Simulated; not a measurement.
Species: Cu10+. Configuration: [Ar] 3d1.

Calculated with a radial shooting solver on a logarithmic mesh with Libxc functionals: Dirac Kohn-Sham, BP86, spin-unpolarised, spherical densities, point nucleus; open shells fill j = l - 1/2 first.

Energy parts (hartree):
total: -1616.87891
kinetic: 1646.36833
electron-nucleus: -3698.02294
Hartree: 493.99316
exchange-correlation: -59.21745

Orbitals (lengths in bohr, moments of r in powers of bohr; <r^-3> diverges for s and p1/2):
| orbital | occ. | eigenvalue (hartree) | <1/r> | <r^-3> | <r^4> | <r> | small-component weight |
|---|---|---|---|---|---|---|---|
| 1s1/2 | 2 | -335.4792 | 29.16 | - | 0.00003441 | 0.05214 | 1.09e-02 |
| 2s1/2 | 2 | -49.48376 | 6.372 | - | 0.007276 | 0.2344 | 2.08e-03 |
| 2p1/2 | 2 | -44.63852 | 6.319 | - | 0.005231 | 0.2037 | 2.06e-03 |
| 2p3/2 | 4 | -43.88493 | 6.180 | 685.8 | 0.005515 | 0.2070 | 2.02e-03 |
| 3s1/2 | 2 | -13.28814 | 2.224 | - | 0.3421 | 0.6457 | 5.67e-04 |
| 3p1/2 | 2 | -11.73377 | 2.139 | - | 0.3658 | 0.6451 | 5.35e-04 |
| 3p3/2 | 4 | -11.60628 | 2.108 | 116.9 | 0.3796 | 0.6516 | 5.28e-04 |
| 3d3/2 | 1 | -9.09875 | 1.943 | 15.40 | 0.3792 | 0.6242 | 4.54e-04 |
| 3d5/2 | 0 | -9.07744 | 1.936 | 15.11 | 0.3829 | 0.6260 | 4.53e-04 |

The highest occupied level is 3d3/2 at -247.59 eV. Summed over all electrons, <r^2> = 4.785 bohr^2, which gives a Langevin (diamagnetic) susceptibility term of -3.79 x 10^-6 cm^3/mol. The density falls to 0.001 e/bohr^3 at r = 1.75 bohr.

Timing: the run behind this needed 0.05 s (wall time) on one thread (processor not recorded).
